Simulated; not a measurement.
All-electron atom: Co IV in [Ar] 3d5.75 4f0.25 (fractional occupations, a model configuration).

Calculated with a radial shooting solver on a logarithmic mesh with Libxc functionals: Dirac Kohn-Sham, RPBE, spin-unpolarised, spherical densities, point nucleus; open shells fill j = l - 1/2 first.

Energy parts (hartree):
part                       energy
total                 -1390.79706
kinetic                1411.83156
electron-nucleus      -3297.89602
Hartree                 553.66959
exchange-correlation    -58.40219

Orbitals (lengths in bohr, moments of r in powers of bohr; <r^-3> diverges for s and p1/2):
[
 {"orbital": "1s1/2", "occ.": "2", "eigenvalue (hartree)": "-280.5918", "<r^-3>": "-"},
 {"orbital": "2s1/2", "occ.": "2", "eigenvalue (hartree)": "-34.62567", "<r^-3>": "-"},
 {"orbital": "2p1/2", "occ.": "2", "eigenvalue (hartree)": "-30.23714", "<r^-3>": "-"},
 {"orbital": "2p3/2", "occ.": "4", "eigenvalue (hartree)": "-29.69259", "<r^-3>": "534.9"},
 {"orbital": "3s1/2", "occ.": "2", "eigenvalue (hartree)": "-5.30765", "<r^-3>": "-"},
 {"orbital": "3p1/2", "occ.": "2", "eigenvalue (hartree)": "-3.99021", "<r^-3>": "-"},
 {"orbital": "3p3/2", "occ.": "4", "eigenvalue (hartree)": "-3.92027", "<r^-3>": "69.21"},
 {"orbital": "3d3/2", "occ.": "4", "eigenvalue (hartree)": "-1.78499", "<r^-3>": "6.947"},
 {"orbital": "3d5/2", "occ.": "1.75", "eigenvalue (hartree)": "-1.77668", "<r^-3>": "6.820"},
 {"orbital": "4s1/2", "occ.": "0", "eigenvalue (hartree)": "-1.25868", "<r^-3>": "-"},
 {"orbital": "4p1/2", "occ.": "0", "eigenvalue (hartree)": "-0.98384", "<r^-3>": "-"},
 {"orbital": "4p3/2", "occ.": "0", "eigenvalue (hartree)": "-0.97640", "<r^-3>": "7.415"},
 {"orbital": "4d3/2", "occ.": "0", "eigenvalue (hartree)": "-0.60317", "<r^-3>": "0.6837"},
 {"orbital": "4d5/2", "occ.": "0", "eigenvalue (hartree)": "-0.60235", "<r^-3>": "0.6756"},
 {"orbital": "4f5/2", "occ.": "0.25", "eigenvalue (hartree)": "-0.37169", "<r^-3>": "0.02202"},
 {"orbital": "4f7/2", "occ.": "0", "eigenvalue (hartree)": "-0.37168", "<r^-3>": "0.02202"}
]

The highest occupied level is 4f5/2 at -10.114 eV. The configuration is held as typed, so some empty levels lie below it. Summed over all electrons, <r^2> = 19.13 bohr^2, which gives a Langevin (diamagnetic) susceptibility term of -15.1 x 10^-6 cm^3/mol. The density falls to 0.001 e/bohr^3 at r = 2.79 bohr.

Cost: the run behind this took 0.18 s on one thread (processor not recorded).
